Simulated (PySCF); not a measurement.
The PySCF input:
```python
from pyscf import gto, scf, cc

mol = gto.Mole()
mol.atom = '''
    C    -0.00131604    0.04523262   -1.08238306
    Cl    0.00077875   -0.02676598    0.64048998
    H    -0.03211593    1.09416315   -1.42147319
    H     0.90873300   -0.42897516   -1.48626886
    H    -0.88195964   -0.48156210   -1.48628921
'''
mol.basis = '6-31g'
mol.charge = 1
mol.spin = 1
mol.verbose = 4
mol.build()

mf = scf.UHF(mol)
mf.kernel()

mycc = cc.CCSD(mf)
mycc.diis_space = 3
mycc.kernel()
print('E(CCSD) = %.10f' % mycc.e_tot)
```

Estimate the number of basis functions that PySCF with CCSD/6-31G returns for this input.

28

Predict the SCF-reference HOMO energy from CCSD/6-31G.

-20.36 eV

Predict the nuclear repulsion energy from CCSD/6-31G.

52.3232 Eh

Predict the total energy from CCSD/6-31G.

-498.8076 Eh

What MP2 correlation energy does CCSD/6-31G give?

-0.1244 Eh

These values belong to the state on which the SCF converged, which isn't shown to be the lowest.
